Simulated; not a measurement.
The mendelevium ion Md83+, 18 electrons, occupied as [Ar] (the NIST ground configuration).

Calculated with a radial shooting solver on a logarithmic mesh with Libxc functionals: scalar-relativistic Kohn-Sham, PBE, spin-unpolarised, spherical densities, point nucleus.

Energy parts (hartree):
part                       energy
total                 -26609.5123
kinetic                34771.5963
electron-nucleus      -63332.1877
Hartree                 2222.9789
exchange-correlation    -271.8999

Orbitals (lengths in bohr, moments of r in powers of bohr; r(max) is where P^2 peaks):
orbital  occ.  eigenvalue (hartree)    r(max)
1s          2             -5676.387  0.006740
2s          2             -1324.466   0.04130
2p          6             -1112.897   0.03642
3s          2             -518.3956    0.1145
3p          6             -458.4113    0.1184

The highest occupied level is 3p at -12474.0 eV. For comparison, the ionisation energy in NIST's Atomic Spectra Database is 12130 eV (theoretical). In exact Kohn-Sham theory the highest level is minus the ionisation energy, but local and semilocal functionals leave it too shallow, through self-interaction and a potential that decays too fast; potentials with the right tail come closer.

Beside tabulated values, note that scalar-relativistic runs lack spin-orbit coupling.

Time and hardware: the run behind this took 0.07 s of wall time on one thread (processor not recorded).
